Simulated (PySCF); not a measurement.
Here is a job for PySCF.
```python
from pyscf import gto, scf, solvent

mol = gto.M(
    atom='''
Cl   -1.21703491    1.77527649    0.11066701
C    -0.25082430    0.36587487    0.02280787
C    -0.86068083   -0.88827118   -0.03036189
C    -0.09295617   -2.06992785   -0.10330304
C     1.18226974   -1.72456489   -0.10750575
C     1.96526375   -0.66118825   -0.06694900
C     1.13988105    0.48100463    0.00497374
H    -1.93676526   -0.99807002   -0.01761204
H    -0.54282170   -3.04781387   -0.14519728
H     3.04036043   -0.59532057   -0.08190807
H     1.63110052    1.44394008    0.04540664
''',
    basis='6-31g',
    charge=1,
    verbose=4,
)

mf = scf.RHF(mol)
mf = mf.PCM()
mf.with_solvent.method = 'IEF-PCM'
mf.with_solvent.eps = 2.3741
mf.with_solvent.lebedev_order = 41
mf.kernel()
```

Q: What number of basis functions does HF/6-31G, IEF-PCM(toluene) in PySCF give?

A: 75

Q: What is the computed HOMO-LUMO gap (HF/6-31G, IEF-PCM(toluene))?

A: 9.81 eV

Q: What is the computed HOMO energy (HF/6-31G, IEF-PCM(toluene))?

A: -12.73 eV

Q: Estimate the total energy that HF/6-31G, IEF-PCM(toluene) returns for this input.

A: -688.5830 Eh
